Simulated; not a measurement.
Program: an electronic-structure code.

The input (input.yaml):

```yaml
accuracy: low
crystal:
  lattice:
    - [7.67918, 0.0, 0.0]
    - [0.0, 15.358359, 0.0]
    - [0.0, 0.0, 20.219735]
  atoms:
    - { symbol: H, position: [0.409392, 0.0, 0.0494566] }
    - { symbol: H, position: [0.090608, 0.0, 0.0494566] }
    - { symbol: H, position: [0.909392, 0.0, 0.0494566] }
    - { symbol: H, position: [0.590608, 0.0, 0.0494566] }
    - { symbol: H, position: [0.409392, 0.25, 0.0494566] }
    - { symbol: H, position: [0.090608, 0.25, 0.0494566] }
    - { symbol: H, position: [0.909392, 0.25, 0.0494566] }
    - { symbol: H, position: [0.590608, 0.25, 0.0494566] }
    - { symbol: H, position: [0.409392, 0.5, 0.0494566] }
    - { symbol: H, position: [0.090608, 0.5, 0.0494566] }
    - { symbol: H, position: [0.909392, 0.5, 0.0494566] }
    - { symbol: H, position: [0.590608, 0.5, 0.0494566] }
    - { symbol: H, position: [0.409392, 0.75, 0.0494566] }
    - { symbol: H, position: [0.090608, 0.75, 0.0494566] }
    - { symbol: H, position: [0.909392, 0.75, 0.0494566] }
    - { symbol: H, position: [0.590608, 0.75, 0.0494566] }
    - { symbol: Si, position: [0.25, 0.0, 0.0922613] }
    - { symbol: Si, position: [0.75, 0.0, 0.0922613] }
    - { symbol: Si, position: [0.25, 0.25, 0.0922613] }
    - { symbol: Si, position: [0.75, 0.25, 0.0922613] }
    - { symbol: Si, position: [0.25, 0.5, 0.0922613] }
    - { symbol: Si, position: [0.75, 0.5, 0.0922613] }
    - { symbol: Si, position: [0.25, 0.75, 0.0922613] }
    - { symbol: Si, position: [0.75, 0.75, 0.0922613] }
    - { symbol: Si, position: [0.25294629, 0.12123815, 0.15179719] }
    - { symbol: Si, position: [0.75973579, 0.13155498, 0.1551546] }
    - { symbol: Si, position: [0.26679377, 0.37490158, 0.17052435] }
    - { symbol: Si, position: [0.76456412, 0.38128853, 0.16265502] }
    - { symbol: Si, position: [0.2206544, 0.63771929, 0.15687679] }
    - { symbol: Si, position: [0.74281793, 0.62452241, 0.15029621] }
    - { symbol: Si, position: [0.23125127, 0.87752739, 0.15882702] }
    - { symbol: Si, position: [0.75065368, 0.88565789, 0.1542898] }
    - { symbol: Si, position: [0.01609537, 0.13186682, 0.21810093] }
    - { symbol: Si, position: [0.51580583, 0.12298133, 0.21402971] }
    - { symbol: Si, position: [0.01486391, 0.3778183, 0.22654016] }
    - { symbol: Si, position: [0.51962245, 0.37136786, 0.23618234] }
    - { symbol: Si, position: [-0.0169376, 0.63328087, 0.2264976] }
    - { symbol: Si, position: [0.48212104, 0.63743026, 0.21847134] }
    - { symbol: Si, position: [-0.00825469, 0.88157966, 0.22703132] }
    - { symbol: Si, position: [0.48776407, 0.87524627, 0.21196718] }
    - { symbol: Si, position: [0.00326295, -0.00494745, 0.28191181] }
    - { symbol: Si, position: [0.49528723, -0.00669891, 0.29460527] }
    - { symbol: Si, position: [0.02624082, 0.24959793, 0.30051587] }
    - { symbol: Si, position: [0.52687387, 0.23106094, 0.2903911] }
    - { symbol: Si, position: [0.01684449, 0.5137538, 0.2969375] }
    - { symbol: Si, position: [0.51862733, 0.51316073, 0.28159892] }
    - { symbol: Si, position: [-0.00146224, 0.77039193, 0.3043219] }
    - { symbol: Si, position: [0.51979363, 0.7422869, 0.28518328] }
    - { symbol: Si, position: [0.24236898, 0.0572193, 0.30501352] }
    - { symbol: Si, position: [0.76593122, 0.02356962, 0.34940055] }
    - { symbol: Si, position: [0.28091919, 0.20689329, 0.33829106] }
    - { symbol: Si, position: [0.77075822, 0.18970478, 0.33723414] }
    - { symbol: Si, position: [0.27497229, 0.56471196, 0.34953902] }
    - { symbol: Si, position: [0.75361172, 0.53753937, 0.35427506] }
    - { symbol: Si, position: [0.2662255, 0.70517799, 0.34388969] }
    - { symbol: Si, position: [0.74845924, 0.69335695, 0.35228948] }
    - { symbol: Cl, position: [0.80974407, -0.0102669, 0.44196525] }
    - { symbol: Cl, position: [0.24744902, 0.24189512, 0.4371734] }
    - { symbol: Cl, position: [0.76921627, 0.23695009, 0.43970436] }
    - { symbol: Cl, position: [0.25231232, 0.53188113, 0.45401461] }
    - { symbol: Cl, position: [0.73782345, 0.50884742, 0.45301124] }
    - { symbol: Cl, position: [0.26858386, 0.76428646, 0.42896697] }
    - { symbol: Cl, position: [0.72076008, 0.74643298, 0.44489748] }
basis:
  ecutwfc: 420.0
kpoints:
  mp_grid: { grid: [1, 1, 1] }
hamiltonian:
  xc: pbe
  pseudopotentials: { kind: paw, paw: { folder: soft_1 } }
scf:
  occupations: { method: fermi_dirac, width: 0.02 }
  lower_state_search: "off"
  max_iter: 60
md:
  timestep: 0.5
  n_steps: 25
  ensemble: nvt_langevin
  temperature: 1800.0
  initial_velocities: maxwell_boltzmann
  seed: 287236
  constraints:
    - { sites: [0, 1, 2, 3, 4, 5, 6, 7, 8, 9, 10, 11, 12, 13, 14, 15, 16, 17, 18, 19, 20, 21, 22, 23] }
  pressure: 1.0
```

Run as:

```bash
$ dft run input.yaml --threads 4 --pin off --max-ram 10240MiB --backend cpu --events-out ev --progress --plain --runs-dir out
```

**Question.** What does the program answer?

**Answer.** The program refused the input.

```
Error: invalid value for `md.pressure`: only applies to ensemble: npt_langevin — drop it or switch ensemble
```

Cost: the PBE dynamics run behind this (63 atoms in its input) lasted 0.03 s of wall time on 4 threads of Arm Neoverse V1. The host was shared, and the program was a development build.
